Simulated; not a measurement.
Species: the berkelium ion Bk43+. Configuration: [Kr] 4d10 4f8 (the NIST ground configuration). All-electron calculation, non-relativistic Kohn-Sham, LB94 model potential, spin-polarised, spherical densities, point nucleus; open shells are filled with parallel spins first (spin-orbit coupling, left out, can overturn this in heavy ions); relativity is left out, which matters for an element this heavy. Program: a radial shooting solver on a logarithmic mesh with Libxc functionals.

Normalised radial functions P(r) = r R(r), r in bohr:

```
   r/bohr * 4p up (the largest magnitude, 2.09, reaches the edge; | marks zero)
0.0007413                             *
0.0009424                             *
 0.001198                             *
 0.001535                             *
 0.001952                             *
 0.002481                             *
 0.003154                             |*
 0.004009                             |*
 0.005097                             |*
 0.006479                             | *
 0.008237                             |  *
  0.01056                             |   *
  0.01342                             |     *
  0.01706                             |       *
  0.02169                             |         *
  0.02757                             |          *
  0.03505                             |          *
  0.04455                             |        *
  0.05664                             |  *
  0.07258                        *    |
  0.09226                *            |
   0.1173             *               |
   0.1491                   *         |
   0.1895                             |   *
    0.241                             |                   *
   0.3063                             |                          *
   0.3894                             |                      *
    0.499                             |           *
   0.6344                             |   *
   0.8064                             |*
    1.025                             *
```

4p up: eigenvalue -2736.5 eV, 2 radial nodes at r = 0.0628, 0.179 bohr, <r> = 0.324 bohr, 90 % of the charge inside 0.463 bohr.

Timing: the calculation behind this took 0.21 s (wall time) on one thread (processor not recorded).
